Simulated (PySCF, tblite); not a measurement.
Isomers of C4H5FNP, one GFN2-xTB conformer each. Single-point energies are computed at PBE0/pcSseg-1 (PySCF, gas phase, no added dispersion term), electronic only.

Question: Rank them by PBE0/pcSseg-1 energy, lowest first (kcal/mol).
A. `[CH3:1]/[C:2]([F:3])=[P:4]\[CH2:5][C:6]#[N:7]` with C2–P4–C5–C6 62°
B. `c1([nH]c(pc1)C)F`
C. `CC1=CNC(F)=P1`

Answer: B (0.0), C (3.6), A (31.5).

As drawn, the lowest has an aromatic ring and an N–H bond, which the highest lacks; the highest has a C≡N group, which the lowest lacks. GFN2-xTB itself gives, in the same order: 0.0, 2.7, 43.7. Both levels put the same isomer lowest; measured from each level's own lowest isomer, the values differ by up to 12.2 kcal/mol (C/C(F)=P\CC#N: 43.7 against 31.5).

Q: Which frontier levels, dipoles and rotational constants go with these structures?

A: 
```tsv
SMILES	HOMO (eV, PBE0/pcSseg-1)	LUMO (eV)	dipole (D)	A, B, C (MHz)
Cc1[nH]c(F)cp1	-6.21	-0.30	2.98	3900, 1896, 1286
Cc1c[nH]c(F)p1	-6.35	-0.11	3.41	4905, 1756, 1303
C/C(F)=P\CC#N	-7.40	-1.88	3.13	3534, 1558, 1221
```

Q: What happens when harmonic zero-point energies from GFN2-xTB frequencies are added?

A: 
```tsv
SMILES	ZPE (kcal/mol)	electronic (kcal/mol)	with ZPE (kcal/mol)
Cc1[nH]c(F)cp1	53.0	0.0	0.0
Cc1c[nH]c(F)p1	52.9	3.6	3.6
C/C(F)=P\CC#N	50.8	31.5	29.4
```

The zero-point energies span 2.2 kcal/mol. The order is unchanged.

Cost: 3 of the runs behind this (PBE0/pcSseg-1 NMR shielding; inputs of 12 atoms) took 50 to 58 s of wall time each, on one thread (processor not recorded).
